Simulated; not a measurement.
Results of a calculation; reference values are marked as such.
Species: Ni4+. Configuration: [Ar] 3d4 4p2 (not the ground configuration). Code: a radial shooting solver on a logarithmic mesh with Libxc functionals. Model: Dirac Kohn-Sham, PBEsol, spin-unpolarised, spherical densities, point nucleus; open shells are shared between the two j in proportion to 2j + 1.

Normalised radial functions P(r) = r R(r) (large component), r in bohr:

| r | 3p3/2 | 4s1/2 | 4p3/2 |
|---|---|---|---|
| 0.003055 | 0.0024 | 0.0433 | 0.0009 |
| 0.004557 | 0.0052 | 0.0613 | 0.0020 |
| 0.006798 | 0.0111 | 0.0848 | 0.0044 |
| 0.01014 | 0.0235 | 0.1134 | 0.0093 |
| 0.01513 | 0.0487 | 0.1433 | 0.0191 |
| 0.02275 | 0.0985 | 0.1654 | 0.0387 |
| 0.03394 | 0.1869 | 0.1596 | 0.0734 |
| 0.05063 | 0.3284 | 0.1004 | 0.1288 |
| 0.07554 | 0.5133 | -0.0302 | 0.2006 |
| 0.1127 | 0.6649 | -0.2009 | 0.2572 |
| 0.1681 | 0.6059 | -0.2883 | 0.2265 |
| 0.2508 | 0.1440 | -0.1259 | 0.0326 |
| 0.3771 | -0.6600 | 0.2676 | -0.2808 |
| 0.5626 | -1.2306 | 0.4542 | -0.4178 |
| 0.8394 | -1.0878 | 0.0362 | -0.0979 |
| 1.252 | -0.5076 | -0.6531 | 0.5079 |
| 1.868 | -0.1112 | -0.8343 | 0.8088 |
| 2.787 | -0.0086 | -0.4129 | 0.5130 |
| 4.157 | -0.0001 | -0.0710 | 0.1240 |
| 6.252 | 0.0000 | -0.0027 | 0.0076 |

3p3/2: eigenvalue -153.57 eV, 1 radial node at r = 0.272 bohr, <r> = 0.737 bohr, 90 % of the charge inside 1.12 bohr. 4s1/2 (empty): eigenvalue -54.180 eV, 3 radial nodes at r = 0.0700, 0.289, 0.857 bohr, <r> = 1.84 bohr, 90 % of the charge inside 2.64 bohr. 4p3/2: eigenvalue -43.846 eV, 2 radial nodes at r = 0.263, 0.899 bohr, <r> = 2.03 bohr, 90 % of the charge inside 2.94 bohr.

The calculation behind this took 0.1 s of wall time on one thread (processor not recorded).
